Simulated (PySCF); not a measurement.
PySCF 2.14 output of an unrestricted B2PLYP calculation on a single atom or ion in aug-cc-pVQZ-PP with ECP60MDF (7s7p5d3f2g, 92 functions), with a scalar-relativistic core potential:

```
SCF conv_tol = 1e-09
number electrons alpha = 12  beta = 10
    A. D. Becke.,  Phys. Rev. A 38, 3098 (1988)
    C. Lee, W. Yang, and R. G. Parr.,  Phys. Rev. B 37, 785 (1988)
    B. Miehlich, A. Savin, H. Stoll, and H. Preuss.,  Chem. Phys. Lett. 157, 200 (1989)
cycle= 1 E= -236.497550885576  delta_E= -0.00345  |g|= 0.0108  |ddm|= 0.275
cycle= 2 E= -236.49761829771  delta_E= -6.74e-05  |g|= 0.0025  |ddm|= 0.0285
cycle= 3 E= -236.497621060759  delta_E= -2.76e-06  |g|= 0.00103  |ddm|= 0.0113
cycle= 4 E= -236.497621332908  delta_E= -2.72e-07  |g|= 6.26e-05  |ddm|= 0.00207
cycle= 5 E= -236.497621336499  delta_E= -3.59e-09  |g|= 4.14e-06  |ddm|= 0.000188
cycle= 6 E= -236.497621336514  delta_E= -1.49e-11  |g|= 2.75e-07  |ddm|= 1.08e-05
converged SCF energy = -236.497621336514  <S^2> = 2.0028343  2S+1 = 3.0018889
```

The run itself started from symmetry-adapted Hartree-Fock orbitals and held the occupation by maximum overlap, on a logarithmic radial grid, so the iterations belong to that start.

Task: Which element, charge and spin multiplicity is this?

Result: Po²⁺ (polonium, charge +2), multiplicity 3; the state was [Xe] 4f14 5d10 6s2 6p2, high-spin 3P determinant. The SCF energy lacks the PT2 part of the double hybrid.

Energies and moments cover only the electrons outside the core potential. Spin-orbit coupling is strong in this species (close to jj coupling), so the high-spin LS determinant is a model state, not a physical level.
